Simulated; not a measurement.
Reactions of `C[CH2][Al]([CH3])[F]`.

Isolated molecules relaxed with PBE0-D4/def2-TZVP; ΔE leaves out vibrations. CBS: MP2 limit from def2 TZ/QZ plus the TZ coupled-cluster correction, frozen cores. This one scheme is used for every species. Functionals use def2-TZVPP. Elements past krypton have def2 core potentials. For Br, Mg, Y outer-core shells are correlated without core-valence functions, which leaves a few kJ/mol of doubt a bond. Scalar relativity is left out up to krypton. Each species was taken in one conformer, which may not be the lowest.

| reaction | CCSD(T)/CBS(def2) (kJ/mol) |
| --- | --- |
| `C[CH2][Al]([CH3])[F]` + `N[SiH](O)Cl` → `C[CH2][Al]([OH])[F]` + `C[SiH](N)Cl` | -39 |
| `C[CH2][Al]([CH3])[F]` + `[OH][Y]([Cl])[Cl]` → `C[CH2][Al]([CH3])[OH]` + `[F][Y]([Cl])[Cl]` | ? |
| `C[CH2][Al]([CH3])[F]` + `FCO[SiH3]` → `[CH3][Al]([F])[CH2]F` + `CCO[SiH3]` | ? |
| `C[CH2][Al]([CH3])[F]` + `C[O][Mg][OH]` → `C[O][Mg][O]C` + `[CH3][Al]([CH3])[F]` | ? |
| `C[CH2][Al]([CH3])[F]` + CH₄ → `[CH3][Al]([CH3])[F]` + ethane | -10 |
| `C[CH2][Al]([CH3])[F]` + CH₃SH → `C[S][Al]([CH3])[F]` + ethane | -122 |
| `C[CH2][Al]([CH3])[F]` + `O[SiH2][SiH2]Br` → `C[CH2][AlH][CH3]` + `O[SiH](F)[SiH2]Br` | 51 |
| `C[CH2][Al]([CH3])[F]` + `[OH][Al-]1([F])[O]C(C(F)(F)F)=CC(C(F)(F)F)=[O+]1` → `[CH3][Al-]1([F])[O]C(C(F)(F)F)=CC(C(F)(F)F)=[O+]1` + `C[CH2][Al]([OH])[F]` | -10 |
| `C[CH2][Al]([CH3])[F]` + `[OH][Al]([F])[CH2][SiH3]` → `[CH3][Al]([F])[CH2][SiH3]` + `C[CH2][Al]([OH])[F]` | -2 |
| `C[CH2][Al]([CH3])[F]` + `CC(C)N` → `CNC(C)C` + `[CH3][Al]([CH3])[F]` | 15 |

Q: Fill in the missing values. (An estimate is asked.)

A: the program gave: `C[CH2][Al]([CH3])[F]` + `[OH][Y]([Cl])[Cl]` → `C[CH2][Al]([CH3])[OH]` + `[F][Y]([Cl])[Cl]`: +8.2 kJ/mol; `C[CH2][Al]([CH3])[F]` + `FCO[SiH3]` → `[CH3][Al]([F])[CH2]F` + `CCO[SiH3]`: +40.6 kJ/mol; `C[CH2][Al]([CH3])[F]` + `C[O][Mg][OH]` → `C[O][Mg][O]C` + `[CH3][Al]([CH3])[F]`: +40.8 kJ/mol.

Largest T1 diagnostic: 0.015, for `[OH][Al-]1([F])[O]C(C(F)(F)F)=CC(C(F)(F)F)=[O+]1`.

Wall times of runs on species here (4 to 20 atoms): PBE0-D4/def2-TZVPP single point (26 runs), 0.25 to 6.5 s each on 2 to 11 threads, plus one NVIDIA H100 GPU for 2 of the runs; PBE0-D4/def2-TZVP vibrational analysis (21 runs), 1.7 s to 3.5 min each on 2 to 4 threads, plus one NVIDIA H100 GPU for one of the runs. They ran on various AMD EPYC, Arm Neoverse and Intel Xeon processors (where recorded). Some hosts and some GPUs were shared, so the times are rough. The program was a development build.
